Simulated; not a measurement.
Two members of one family (Series SnH3X), computed with an electronic-structure code in the gas phase; def2 core potentials for Sn, no spin–orbit coupling. The two geometries come from different levels. Binding counts from free atoms in the multiplicity of their measured ground term, without zero-point energy. A dash marks a value that wasn't run or was left out as unsound. The structures are stationary points that may keep the symmetry of their start.

First: Sn(GeH3)H3 (singlet, charge 0, r2SCAN-D4/def2-TZVP geometry).

```xyz
8

Sn   -0.1940    1.1788   -0.4429
Ge    0.2002   -1.2195    0.4579
H    -1.0855   -1.7895    1.0715
H     1.2886   -1.2159    1.5391
H     0.6488   -2.1549   -0.6722
H    -0.7868    2.1936    0.7947
H    -1.3328    1.1616   -1.7139
H     1.2614    1.8458   -1.0340
```

```json
{"level": "PBE-D4/def2-SVP", "HOMO (eV)": "-6.88", "LUMO (eV)": "-0.72", "gap (eV)": "6.16", "vertical IE (eV)": "–", "vertical triplet (eV)": "–", "binding per atom (eV)": "2.39"}
{"level": "PBE-D4/def2-TZVP", "HOMO (eV)": "-6.92", "LUMO (eV)": "-0.98", "gap (eV)": "5.94", "vertical IE (eV)": "9.80", "vertical triplet (eV)": "5.59", "binding per atom (eV)": "2.40"}
{"level": "BLYP-D4/def2-TZVP", "HOMO (eV)": "-6.77", "LUMO (eV)": "-0.97", "gap (eV)": "5.80", "vertical IE (eV)": "–", "vertical triplet (eV)": "–", "binding per atom (eV)": "2.40"}
{"level": "PBE0-D4/def2-TZVP", "HOMO (eV)": "-7.95", "LUMO (eV)": "-0.15", "gap (eV)": "7.80", "vertical IE (eV)": "9.94", "vertical triplet (eV)": "5.87", "binding per atom (eV)": "2.41"}
{"level": "BHLYP-D4/def2-TZVP", "HOMO (eV)": "-8.86", "LUMO (eV)": "0.58", "gap (eV)": "9.45", "vertical IE (eV)": "9.99", "vertical triplet (eV)": "–", "binding per atom (eV)": "2.44"}
```

Second: Sn(SMe)H3 (singlet, charge 0, r2SCAN-D4/def2-SVP geometry).

```csv
atom,x (Å),y (Å),z (Å)
Sn1,0.265,-0.985,-1.267
S2,-0.823,1.047,-0.511
C3,-0.304,1.040,1.246
H4,-0.678,0.153,1.780
H5,-0.751,1.934,1.703
H6,0.788,1.106,1.353
H7,1.964,-0.823,-1.085
H8,-0.174,-1.170,-2.907
H9,-0.288,-2.300,-0.312
```

Q: Estimate the same table for the second.

A: 
```tsv
level	HOMO (eV)	LUMO (eV)	gap (eV)	vertical IE (eV)	vertical triplet (eV)	binding per atom (eV)
PBE-D4/def2-SVP	-5.34	-1.11	4.23	–	–	3.06
PBE-D4/def2-TZVP	-5.51	-1.36	4.14	8.65	4.28	3.07
BLYP-D4/def2-TZVP	-5.36	-1.30	4.06	–	–	3.02
PBE0-D4/def2-TZVP	-6.70	-0.54	6.16	8.75	4.46	3.04
BHLYP-D4/def2-TZVP	-7.78	0.24	8.02	–	–	2.99
```

Wall times: PBE-D4/def2-SVP single point (2 runs, 8 to 9 atoms), 0.95 to 2.4 s each on 2 to 4 threads; BLYP-D4/def2-TZVP single point (2 runs, 8 to 9 atoms), 1.6 to 4.1 s each on 2 to 4 threads; PBE-D4/def2-TZVP single point (6 runs, 8 to 9 atoms), 1.9 to 7 s each on 2 to 4 threads; PBE0-D4/def2-TZVP single point (6 runs, 8 to 9 atoms), 1.8 to 13 s each on 2 to 4 threads; BHLYP-D4/def2-TZVP single point (3 runs, 8 to 9 atoms), 1.7 to 11 s each on 2 to 4 threads; r2SCAN-D4/def2-SVP relaxation (9 atoms), 13 s on 4 threads; r2SCAN-D4/def2-TZVP relaxation (8 atoms), 33 s on 2 threads. They ran on Intel Xeon Platinum 8259CL or Intel Xeon at 2.5 GHz. This isn't a like-for-like benchmark. The hosts were shared, and the program was a development build.
